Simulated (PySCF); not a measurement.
## Nuclear quadrupole coupling in `Nc1cccnc1`

C5H6N2.
Structure used (PBE0-D3(BJ)/def2-SVP), in Å, numbered top down from 1:
```xyz
13
C5H6N2 angstrom
N      0.611    0.599    2.001
C      0.233    0.288    0.715
C     -0.213   -0.993    0.356
C     -0.626   -1.225   -0.950
C     -0.588   -0.179   -1.871
N     -0.165    1.040   -1.544
C      0.230    1.265   -0.301
H      1.172    1.431    2.125
H      0.894   -0.170    2.594
H     -0.237   -1.794    1.100
H     -0.976   -2.215   -1.252
H     -0.906   -0.332   -2.908
H      0.572    2.282   -0.065
```

Field gradients from the PBE0/pcSseg-1 density (PySCF, non-relativistic), principal values in atomic units, ordered |Vxx| ≤ |Vyy| ≤ |Vzz|:

| atom | Vxx | Vyy | Vzz |
| --- | --- | --- | --- |
| N1 | 0.5132 | 0.6210 | -1.1341 |
| N6 | 0.3491 | 0.8149 | -1.1640 |

Problem. Find the asymmetry η = (Vxx − Vyy)/Vzz and the couplings χ = eQV/h (234.96 MHz × Q in barn × V in au), with Q(14N) = 0.02044 b.

Solution. 
| atom | environment | nucleus | η | χzz (MHz) | χxx (MHz) | χyy (MHz) |
| --- | --- | --- | --- | --- | --- | --- |
| N1 | aniline-type nitrogen | 14N | 0.10 | -5.45 | 2.46 | 2.98 |
| N6 | pyridine-type nitrogen | 14N | 0.40 | -5.59 | 1.68 | 3.91 |

Problem. What is Vzz at N1 in SI units (1 au = 9.71736 × 10²¹ V/m²)?

Solution. -1.1341 au = -11.021 × 10²¹ V/m².

Problem. And the gradient at the other heavy atoms, for which no coupling is worked out here?

Solution. 
```json
{"atom": "C2", "environment": "aromatic carbon bearing nitrogen", "Vzz (au)": "-0.311", "η": "0.88"}
{"atom": "C3", "environment": "aromatic CH carbon", "Vzz (au)": "0.233", "η": "0.40"}
{"atom": "C4", "environment": "aromatic CH carbon", "Vzz (au)": "0.322", "η": "0.24"}
{"atom": "C5", "environment": "aromatic CH next to a ring nitrogen", "Vzz (au)": "0.237", "η": "0.54"}
{"atom": "C7", "environment": "aromatic CH next to a ring nitrogen", "Vzz (au)": "0.191", "η": "0.31"}
```

Were the hydrogens deuterons (Q(2H) = 0.00286 b), χzz would run from 197 kHz (H13) to 271 kHz (H9 and H8).

Isolated species at its PBE0-D3(BJ)/def2-SVP geometry, gas phase. With a basis this small, the couplings can be 20 % off.

Time and hardware: the PBE0/pcSseg-1 NMR shielding run behind this (13 atoms in its input) took 16 s (wall time) on one thread (processor not recorded).
